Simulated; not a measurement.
Series NbX4: binding per atom (eV) at several levels, gas phase, relaxed structures. Core potentials for Nb in the def2 sets, no spin–orbit coupling. Binding counts from free atoms in the multiplicity of their measured ground term, without zero-point energy. Names give formal oxidation states. The structures are stationary points that may keep the symmetry of their start.

| species | state | geometry | PBE-D4/def2-TZVP | r2SCAN-D4/def2-TZVP | PBE0-D4/def2-SVP | PBE0-D4/def2-TZVP |
| --- | --- | --- | --- | --- | --- | --- |
| NbCl4 | doublet | r2SCAN-D4/def2-SVP | 3.80 | 3.69 | 3.66 | 3.62 |
| NbF4 | doublet | PBE0-D4/def2-SVP | 5.04 | 4.84 | 4.82 | 4.70 |
| NbH4 | doublet | r2SCAN-D4/def2-TZVP | 2.30 | 2.25 | 2.22 | 2.21 |
| Nb(vinyl)4 (C8H12Nb) | doublet | PBE0-D4/def2-SVP | 4.44 | 4.32 | 4.37 | 4.33 |
| Nb(NHMe)4 (C4H16N4Nb) | doublet | r2SCAN-D4/def2-SVP | 4.01 | 3.89 | 3.95 | 3.91 |
| Nb(OEt)4 (C8H20NbO4) | doublet | r2SCAN-D4/def2-SVP | 4.31 | 4.22 | 4.27 | 4.22 |

(1) Estimate the column for PBE-D4/def2-SVP.

(1) NbCl4 3.86; NbF4 5.21; NbH4 2.30; Nb(vinyl)4 (C8H12Nb) 4.48; Nb(NHMe)4 (C4H16N4Nb) 4.04; Nb(OEt)4 (C8H20NbO4) 4.37.

Timing: 57 timed runs behind this (inputs of 5 to 33 atoms) took 0.25 s to 2.9 min of wall time each (median 6.5 s), on 2 to 4 threads of various AMD EPYC, Arm Neoverse and Intel Xeon processors, plus one NVIDIA H100 GPU for 10 of the runs. The hosts and some GPUs were shared with other jobs. The program was a development build.
